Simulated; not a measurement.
Problem. Cf2+, configuration [Hg] 5f12 6p4 (not the ground configuration). Calculated with a radial shooting solver on a logarithmic mesh with Libxc functionals: Dirac Kohn-Sham, LDA (Slater exchange, Perdew-Wang correlation), spin-unpolarised, spherical densities, finite nucleus; open shells are shared between the two j in proportion to 2j + 1; Fermi nuclear charge, rms radius 5.84 fm (estimated from 0.836 A^(1/3) + 0.57 fm). Some entries of the table are withheld. Estimate them.

orbital,occ.,eigenvalue (hartree),<r> (bohr),<r^2> (bohr^2)
1s1/2,2,-4961.977,0.01241,(1)
2s1/2,2,-950.0831,0.05119,0.003180
2p1/2,2,-919.7629,0.04101,0.002153
2p3/2,4,-726.4400,0.05209,0.003310
3s1/2,2,-244.8349,0.1337,0.02063
3p1/2,2,-230.6449,0.1250,0.01837
3p3/2,4,-185.3710,0.1448,0.02441
3d3/2,4,-162.7948,0.1244,0.01816
3d5/2,6,-153.9533,0.1301,0.01975
4s1/2,2,-64.82961,0.2889,0.09442
4p1/2,2,-58.24548,0.2859,0.09325
4p3/2,4,-46.06187,0.3242,0.1194
4d3/2,4,(2),0.3184,0.1168
4d5/2,6,(3),0.3295,0.1248
4f5/2,6,-19.55786,0.3132,0.1142
4f7/2,8,-18.95829,0.3186,0.1180
5s1/2,2,-15.05855,0.5901,0.3897
5p1/2,2,-12.36413,0.6088,0.4167
5p3/2,4,-9.25486,0.6907,0.5360
5d3/2,4,-5.30190,0.7607,0.6580
5d5/2,6,-4.84294,0.7894,0.7088
6s1/2,2,-2.53962,1.317,1.940
6p1/2,1.33333,-1.75800,(4),(5)
6p3/2,2.66667,-1.29390,(6),(7)
5f5/2,5.14286,-0.63492,1.213,(8)
5f7/2,6.85714,-0.57906,1.265,(9)

Solution. 
(1) 1s1/2 <r^2> (bohr^2): 0.0002184
(2) 4d3/2 eigenvalue (hartree): -35.57674
(3) 4d5/2 eigenvalue (hartree): -33.38914
(4) 6p1/2 <r> (bohr): 1.472
(5) 6p1/2 <r^2> (bohr^2): 2.441
(6) 6p3/2 <r> (bohr): 1.744
(7) 6p3/2 <r^2> (bohr^2): 3.428
(8) 5f5/2 <r^2> (bohr^2): 1.843
(9) 5f7/2 <r^2> (bohr^2): 2.021

Run time: the calculation behind this took 0.25 s of wall time on one thread of Intel Xeon Platinum 8488C. The host was shared with other jobs.
